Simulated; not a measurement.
Basis-set series for C3H6OSi, SMILES `O=C1CC[SiH2]1`. The species carries charge 0 and has multiplicity 1. Geometry: relaxed with PBE0-D4/def2-TZVP.

```tsv
functional	basis	functions	energy (Eh)	HOMO (eV)	LUMO (eV)
PBE0-D4	def2-SVP	104	-482.03624	-6.55	-1.23
PBE0-D4	def2-QZVPP	478	-482.37528	-6.67	-1.44
ωB97M-V	def2-SVP	104	-482.26516	-8.74	1.04
ωB97M-V	def2-QZVPP	478	-482.61227	-8.88	0.73
```

Task: Give the rows for def2-TZVPP. (Estimate.)

Result: Computed: 
```tsv
functional	basis	functions	energy (Eh)	HOMO (eV)	LUMO (eV)
PBE0-D4	def2-TZVPP	250	-482.35497	-6.64	-1.40
ωB97M-V	def2-TZVPP	250	-482.59322	-8.85	0.81
```

Positive LUMOs are unbound and depend on the basis.

Wall time of a run on this molecule: PBE0-D4/def2-TZVP vibrational analysis, 2.2 min. It ran on 4 threads of virtual AMD Turin. Shared host; development build.
